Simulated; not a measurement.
Reactions of FH4NSi, SMILES `N[SiH2]F`.

Gas-phase electronic energies from the program, PBE0-D4/def2-TZVP geometries. CBS: MP2 limit from def2 TZ/QZ plus the TZ coupled-cluster correction, frozen cores. This one scheme is used for every species, atoms too. Open shells (•) are unrestricted, without spin–orbit coupling. Spin–orbit coupling would lower the free atoms: a little for F. Bonds to Ge are less sure, by a few kJ/mol each and by 10 to 20 or more in all where they break to atoms, as the def2 sets lack core-valence functions. Scalar relativity is left out up to krypton. Each species was taken in one conformer, which may not be the lowest.

```tsv
reaction	MP2/CBS(def2) (kJ/mol)	CCSD(T)/CBS(def2) (kJ/mol)
`N[SiH2]F` + `N[Si](O)(O)F` → `O[Si](O)(F)N[SiH2]F` + NH₃	-6	-7
`N[SiH2]F` + `N[Si](O)(F)F` → `N[SiH2]O[Si](N)(F)F` + H–F	25	25
`N[SiH2]F` → F• + `N[SiH2]`•	711	676
`N[SiH2]F` → NH₃ + `F[SiH]`	294	275
`N[SiH2]F` + `O[SiH2][SiH3]` → `F[SiH2]O[SiH2][SiH3]` + NH₃	-60	-61
`N[SiH2]F` + `CCO` → `CCO[SiH2]N` + H–F	40	43
`N[SiH2]F` + CH₃NH₂ → `CN[SiH2]N` + H–F	89	91
`N[SiH2]F` + `N=CF` → `F/C=N/[SiH2]F` + NH₃	3	5
`N[SiH2]F` + `[OH][GeH3]` → `F[SiH2][O][GeH3]` + NH₃	-60	-61
`N[SiH2]F` + `N[Si](F)(F)[SiH3]` → `N[SiH2][Si](N)(F)F` + `F[SiH3]`	34	35
```

Largest T1 diagnostic: 0.015, for `N[SiH2]`•.

Wall-clock times of runs on species here (2 to 14 atoms): PBE0-D4/def2-TZVP relaxation (22 runs), 0.76 s to 2.4 min each on 2 to 4 threads, plus one NVIDIA H100 GPU for 3 of the runs; PBE0-D4/def2-TZVP vibrational analysis (17 runs), 1.2 s to 2.3 min each on 2 to 4 threads. They ran on various AMD EPYC, Arm Neoverse and Intel Xeon processors (where recorded). Some hosts and some GPUs were shared, and the program was a development build.
